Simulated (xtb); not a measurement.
C2H4N, charge -1, singlet, at a GFN2-xTB geometry. Base run: GFN2-xTB (xtb).

xtb was given this input:
```
$ xtb mol.xyz --gfn 2 --chrg -1 --json

# file mol.xyz
7

C     -0.16079522    -0.43123962     0.82496890
N     -0.04690199     0.84606507     0.03823031
C     -0.06119334    -0.43157791    -0.65959021
H      0.89857707     1.26186457     0.00389369
H     -0.96343833    -0.59326471    -1.26661453
H      0.87775281    -0.71036885     1.24431280
H      0.84735364    -0.70378134    -1.24147629
```

Variants of this job, named by their change:

```csv
change,ΔE vs base (mEh),HOMO-LUMO gap (eV),SCF cycles
base,0.000,6.94,10
etemp = 10000,(withheld),(withheld),10
alpb = dmso,-94.357,6.99,10
acc = 0.1,0.000,6.94,12
acc = 0.0001,0.000,6.94,16
etemp = 3000,0.000,6.94,10
```

What belongs in the gaps?


- etemp = 10000, ΔE vs base (mEh): -2.557
- etemp = 10000, HOMO-LUMO gap (eV): 6.95

ALPB and GBSA are two models with their own fitted parameters for each solvent, which aren't always the measured dielectric constant.
